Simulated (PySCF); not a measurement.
A side-by-side comparison of computed properties.

First species: CH11NSSi4.
Numbering: `[NH2:1][SiH2:2][Si@@:3]1([SiH3:4])[SiH2:5][CH2:6][S:7]1` (hydrogens: H8, H9 on N1; H10, H11 on Si2; H12, H13, H14 on Si4; H15, H16 on Si5; H17, H18 on C6)

Second species: C₅H₁₃FS₂Si.
Cartesian coordinates in Å at the GFN2-xTB level; atoms count from 1:
```
atom  x, y, z in Å
C1     3.5213    0.0497    0.8550
S2     1.8296    0.5490    1.2900
Si3    0.8441    0.0190   -0.5354
F4     1.4219   -1.4304   -0.9732
C5    -1.0212   -0.1959   -0.2100
C6    -1.7418   -0.3542   -1.5475
C7    -1.2729   -1.4361    0.6551
C8    -1.5801    1.0204    0.5254
S9    -1.1058    2.6010   -0.2642
H10    3.9039    0.7093    0.0832
H11    3.5161   -0.9785    0.5105
H12    4.1175    0.1423    1.7563
H13    1.2529    0.8651   -1.6407
H14   -1.3085   -1.1674   -2.1246
H15   -1.6666    0.5602   -2.1320
H16   -2.7973   -0.5707   -1.3870
H17   -0.7516   -1.3598    1.6080
H18   -0.9278   -2.3307    0.1418
H19   -2.3379   -1.5456    0.8561
H20   -1.2266    1.0586    1.5543
H21   -2.6710    1.0037    0.5220
H22   -0.0088    2.8105    0.4558
```

Levels: PBE0/pcSseg-1 for dipole moment, HOMO energy, LUMO energy and HOMO–LUMO gap; GFN2-xTB for rotational constant A and rotational constant C. Geometries: GFN2-xTB. Each structure is a single optimised conformer of the isolated species, non-relativistic unless stated; the electronic structure was computed with PySCF and density fitting.

Dipoles, sizes and rotational constants follow the conformer. The torsions of the flexible species, by atom-mapped SMILES:
- `[NH2:1][SiH2:2][Si@@:3]1([SiH3:4])[SiH2:5][CH2:6][S:7]1`: N1–Si2–Si3–Si4 -52°, H–N1–Si2–Si3 -58°, H–N1–Si2–Si3 167°
- `[CH3:1][S:2][Si@@H:3]([F:4])[C:5]([CH3:6])([CH3:7])[CH2:8][SH:9]`: C1–S2–Si3–F4 43°, S2–Si3–C5–C6 171°, Si3–C5–C8–S9 50°, H–S9–C8–C5 -92°

Values for the first species:

| Quantity | Value |
| --- | --- |
| Dipole moment | 2.93 D |
| HOMO energy | -6.40 eV |
| LUMO energy | -1.27 eV |
| HOMO–LUMO gap | 5.13 eV |
| Rotational constant A | 1.138 GHz |
| Rotational constant C | 0.622 GHz |

Task: Estimate the same properties for the second species, and the change in each.

Result: 
```csv
property,first,second,second less first
dipole moment,2.93 D,0.76 D,-2.17 D
HOMO energy,-6.40 eV,-7.05 eV,-0.65 eV
LUMO energy,-1.27 eV,0.04 eV,+1.31 eV
HOMO–LUMO gap,5.13 eV,7.09 eV,+1.96 eV
rotational constant A,1.138 GHz,1.256 GHz,+0.118 GHz
rotational constant C,0.622 GHz,0.584 GHz,-0.038 GHz
```

On the first: The dipole equals about 9.8 × 10⁻³⁰ C·m (1 D = 3.33564 × 10⁻³⁰ C·m).

On the second: In atomic units the dipole is 0.30 e·bohr (1 au = 2.5417 D). A dipole of 0.76 D is allowed in C1, and pure rotational transitions are dipole-allowed.

Of two timed runs behind this (PBE0/pcSseg-1 NMR shielding; inputs of 18 to 22 atoms), the shorter took 40 s of wall time and the longer 92 s, on one thread of Arm Neoverse N1 or Arm Neoverse V1. The hosts were shared with other jobs, which can slow a run.
